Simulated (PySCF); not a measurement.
The same groups moved round the core (quinoline boryl). All species are isolated molecules in the gas phase. One relaxed conformer stands for each flexible species; it need not be the lowest. Strings in code marks are SMILES.

Method: PBE-D3(BJ)/def2-TZVP // B3LYP-D3(BJ)/def2-SVP run with PySCF. 

```
species                LUMO (eV)  S1 oscillator strength
---------------------  ---------  ----------------------
`Bc1ccc2ccccc2n1`            [?]                   0.001
`c1ccc2ccc(B)cc2n1`        -3.25                   0.000
`Bc1ccc2ncccc2c1`          -3.25                   0.000
`Bc1cccc2cccnc12`          -3.13                     [?]
`Bc1cccc2ncccc12`            [?]                   0.000
`c1nc2c(cccc2)c(B)c1`      -3.54                   0.001
`c1cc2cc(B)cnc2cc1`        -3.30                   0.000
```

Problem. Fill in the missing entries.

Solution. 
- `Bc1ccc2ccccc2n1`, LUMO (eV): -3.36
- `Bc1cccc2cccnc12`, S1 oscillator strength: 0.000
- `Bc1cccc2ncccc12`, LUMO (eV): -3.26
